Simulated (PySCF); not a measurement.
C3H14N2OSi3.
Structure used (PBE0-D3(BJ)/def2-SVP), in Å, numbered top down from 1:
```
atom  x, y, z in Å
Si1    2.2181   -1.3975   -0.6011
O2     2.6127    0.2136   -0.5806
Si3    2.2151    1.6752    0.0924
C4     0.6603    1.5222    1.1256
Si5   -0.8426    1.0992    0.0963
N6    -2.0223    0.1277    0.9184
C7    -2.5793   -0.8744    0.0255
C8    -1.4309   -1.2894   -0.9041
N9    -0.5783   -0.1266   -1.1188
H10    3.4879   -2.1592   -0.3897
H11    1.6592   -1.8093   -1.9205
H12    1.2806   -1.7593    0.5043
H13    1.9957    2.6589   -1.0127
H14    3.3630    2.1493    0.9231
H15    0.8111    0.7338    1.8826
H16    0.4976    2.4772    1.6556
H17   -1.3222    2.3864   -0.5152
H18   -2.6207    0.4417    1.6705
H19   -3.4309   -0.4900   -0.5751
H20   -2.9487   -1.7494    0.5867
H21   -0.8570   -2.1092   -0.4302
H22   -1.8242   -1.6799   -1.8554
H23   -0.3356    0.0791   -2.0783
```

The closed-shell ground state was solved at several levels (PySCF, density fitting, gas phase, non-relativistic).

```
              level  basis functions  HOMO (eV)  LUMO (eV)  gap (eV)  dipole (D)
      PBE0/pcSseg-1              244      -6.55       0.53      7.08        2.69
CAM-B3LYP/def2-SVPD              307      -7.99       1.09      9.08        2.49
```

**Question.** Estimate the row for HF/pcSseg-1, a basis of 244 functions; the other rows only guide the guess.

**Answer.** HOMO -9.94 eV, LUMO 3.79 eV, gap 13.73 eV, dipole 2.79 D.

**Question.** Over all these levels, which gives the widest orbital gap and which the narrowest?

**Answer.** HF/pcSseg-1 (Hartree–Fock, all exact exchange) has the widest, 13.73 eV, and PBE0/pcSseg-1 (global hybrid, 25 % exact exchange) the narrowest, 7.08 eV. The two share the basis. From the narrowest to the widest the HOMO moves by -3.39 eV and the LUMO by +3.26 eV. The HOMO need not be the same orbital at Hartree–Fock and at DFT levels.

**Question.** How far do the dipole and the HOMO energy spread over the levels?

**Answer.** The dipole runs from 2.49 to 2.79 D (mean 2.66 D) and the HOMO from -9.94 to -6.55 eV.

One conformer stands for the species.

Wall times with 23 atoms in the input: HF/pcSseg-1 NMR shielding, 33 s; PBE0/pcSseg-1 NMR shielding, 67 s; TDDFT CAM-B3LYP/def2-SVPD, 7.2 min. They ran on one thread (processor not recorded). This isn't a like-for-like benchmark.
